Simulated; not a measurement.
Cost and result up the ladder for CuBr2(NCMe)2 (C4H6Br2CuN2) (15 atoms). Charge 0, multiplicity 2. Geometry: PBE-D4/def2-SVP.

```xyz
15

Cu    0.5935    0.1629   -1.1265
Br    0.5929   -1.0630   -3.1347
N    -1.3881   -0.0835   -0.7290
C    -2.5140   -0.2954   -0.9574
C    -3.8931   -0.5790   -1.3086
H    -3.9405   -0.9091   -2.3672
H    -4.5195    0.3277   -1.1873
H    -4.2991   -1.3847   -0.6645
Br    2.0013    1.9033   -1.8553
N     1.4010    0.0114    0.7345
C     2.2013    0.1582    1.5727
C     3.2350    0.3896    2.5641
H     2.7913    0.7324    3.5200
H     3.9291    1.1696    2.1898
H     3.8088   -0.5405    2.7492
```

The program on 4 threads of Arm Neoverse V2 on a shared host. Times are rough, and most runs start from the orbitals of an earlier one. PBE0-D4/def2-TZVP serves as the yardstick here, not as an exact answer. Differences are given only for rows in sets of like size (and for xTB, whose basis is part of the method), since another set adds its own error. Binding counts from free atoms at the same level (Cu doublet, Br doublet, N quartet, C triplet, H doublet; other spins of the atoms weren't run), without zero-point energy or a counterpoise term.

The 6-31G sets use Cartesian d functions. LC-ωPBE has ω = 0.4 bohr⁻¹. B3LYP takes the VWN-RPA correlation. Correlated methods freeze 33 core orbitals; core or outer-core shells of Br are correlated, in sets that lack core-valence functions. The rows differ in basis, and correlated rows in double-zeta sets carry the largest basis error. No other spin state of charge 0 was run.

Correlated methods converge slowly with the basis, most of all in double-zeta sets.

```json
{"level": "PBE-D4/def2-SVP", "functions": "209", "wall time": "5.5 s"}
{"level": "HF/6-31G", "functions": "153", "wall time": "8.5 s"}
{"level": "B3LYP-D4/6-31G", "functions": "153", "wall time": "10 s"}
{"level": "PBE0-D4/def2-SVP", "functions": "209", "wall time": "13 s"}
{"level": "PBE-D4/def2-TZVP (with forces)", "functions": "363", "wall time": "13 s"}
{"level": "MP2/def2-SVP", "functions": "209", "wall time": "19 s"}
{"level": "r2SCAN-D4/def2-TZVP", "functions": "363", "wall time": "27 s"}
{"level": "PBE0-D4/def2-TZVP", "functions": "363", "wall time": "32 s"}
{"level": "LC-ωPBE/def2-TZVP", "functions": "363", "wall time": "51 s"}
```

Estimate what each level gives for the binding energy per atom (eV).


```csv
level,binding energy per atom (eV),difference from PBE0-D4/def2-TZVP (eV)
PBE-D4/def2-SVP,4.24,–
HF/6-31G,2.82,–
B3LYP-D4/6-31G,4.04,–
PBE0-D4/def2-SVP,4.09,–
PBE-D4/def2-TZVP (with forces),4.16,0.14
MP2/def2-SVP,3.83,–
r2SCAN-D4/def2-TZVP,4.04,0.02
PBE0-D4/def2-TZVP,4.02,0.00
LC-ωPBE/def2-TZVP,3.96,-0.06
```
